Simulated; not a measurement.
Reactions of CH9BSi2, SMILES `B[SiH](C)[SiH3]`.

Isolated molecules relaxed with PBE0-D4/def2-TZVP; ΔE leaves out vibrations. CBS: MP2 limit from def2 TZ/QZ plus the TZ coupled-cluster correction, frozen cores. This one scheme is used for every species, atoms too. DFT in def2-TZVPP. No spin–orbit coupling; open shells (•) take unrestricted orbitals. Spin–orbit coupling would lower the free atoms: a little for B, C, Si. Each species was taken in one conformer, which may not be the lowest.

```tsv
reaction	CCSD(T)/CBS(def2) (eV)
`B[SiH](C)[SiH3]` → B• + C• + 9 H• + 2 Si•	?
`B[SiH](C)[SiH3]` → `B[SiH2]C` + `[SiH2]`	2.54
`B[SiH](C)[SiH3]` + `C=N` → `C=N[SiH](C)[SiH3]` + BH₃	-0.47
`B[SiH](C)[SiH3]` + `BN[SiH3]` → `BN([SiH3])[SiH3]` + `B[SiH2]C`	-0.33
`B[SiH](C)[SiH3]` + H₂S → `B[SiH](C)S` + SiH₄	?
`B[SiH](C)[SiH3]` + `C#C` → `B[SiH](C)C#C` + SiH₄	?
`B[SiH](C)[SiH3]` + H₂ → `B[SiH2][SiH3]` + CH₄	-0.33
`B[SiH](C)[SiH3]` + `COCO` → `CO[SiH3]` + `B[SiH](C)CO`	-0.93
`B[SiH](C)[SiH3]` + `COB[SiH3]` → `COB[SiH2][SiH3]` + `B[SiH2]C`	0.01
`B[SiH](C)[SiH3]` + H₂ → `B[SiH2]C` + SiH₄	-0.12
```

(1) Fill in the missing values. (Best estimate.)

Largest T1 diagnostic: 0.015, for `COB[SiH2][SiH3]`.

Results:

(1) The program gave: `B[SiH](C)[SiH3]` → B• + C• + 9 H• + 2 Si•: +43.53 eV; `B[SiH](C)[SiH3]` + H₂S → `B[SiH](C)S` + SiH₄: -0.56 eV; `B[SiH](C)[SiH3]` + `C#C` → `B[SiH](C)C#C` + SiH₄: -0.34 eV.

Wall-clock times of runs on species here (2 to 14 atoms): PBE0-D4/def2-TZVPP single point (21 runs), 0.05 to 8.5 s each on 2 to 4 threads; CCSD(T)/def2-TZVPP single point (21 runs), 0.1 s to 22 min each on 2 to 4 threads, plus one NVIDIA H100 GPU for one of the runs. They ran on various AMD EPYC, Arm Neoverse and Intel Xeon processors (where recorded). Some hosts and some GPUs were shared, and the program was a development build.
